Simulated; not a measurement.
All-electron atom: Pd4+ in [Kr] 4d5.5 5p0.5 (fractional occupations, a model configuration).

Method: Dirac Kohn-Sham, BLYP, spin-unpolarised, spherical densities, point nucleus; open shells fill j = l - 1/2 first; computed with a radial shooting solver on a logarithmic mesh with Libxc functionals.

Energy parts (hartree):
part                        energy
total                  -5042.95556
kinetic                 5268.25968
electron-nucleus      -12128.62292
Hartree                 1960.04526
exchange-correlation    -142.63759

Orbitals (lengths in bohr, moments of r in powers of bohr; <r^-3> diverges for s and p1/2; r(max) is where P^2 peaks):
orbital,occ.,eigenvalue (hartree),<1/r>,<r^-3>,r(max),<r>,small-component weight
1s1/2,2,-890.0683,48.24,-,0.02065,0.03185,2.83e-02
2s1/2,2,-131.9273,11.09,-,0.1169,0.1380,5.91e-03
2p1/2,2,-122.5497,11.07,-,0.09049,0.1171,5.92e-03
2p3/2,4,-116.6892,10.43,3253,0.09466,0.1221,5.69e-03
3s1/2,2,-25.67600,3.863,-,0.3419,0.3791,1.65e-03
3p1/2,2,-21.97685,3.768,-,0.3284,0.3711,1.59e-03
3p3/2,4,-20.95457,3.613,576.6,0.3382,0.3820,1.53e-03
3d3/2,4,-14.40470,3.446,87.88,0.2804,0.3554,1.42e-03
3d5/2,6,-14.20068,3.406,82.94,0.2832,0.3589,1.40e-03
4s1/2,2,-5.36527,1.490,-,0.8460,0.9291,4.25e-04
4p1/2,2,-4.19674,1.379,-,0.8837,0.9897,3.74e-04
4p3/2,4,-4.02155,1.332,99.05,0.9073,1.017,3.58e-04
4d3/2,4,-2.20862,1.073,10.43,1.029,1.231,2.46e-04
4d5/2,1.5,-2.18492,1.063,9.792,1.037,1.242,2.42e-04
5p1/2,0.5,-1.29724,0.5244,-,2.281,2.487,7.82e-05
5p3/2,0,-1.26847,0.5122,16.41,2.335,2.539,7.57e-05

The highest occupied level is 5p1/2 at -35.300 eV. The density falls to 0.001 e/bohr^3 at r = 3.35 bohr.

Run time: the run behind this took 0.1 s of wall time on one thread (processor not recorded).
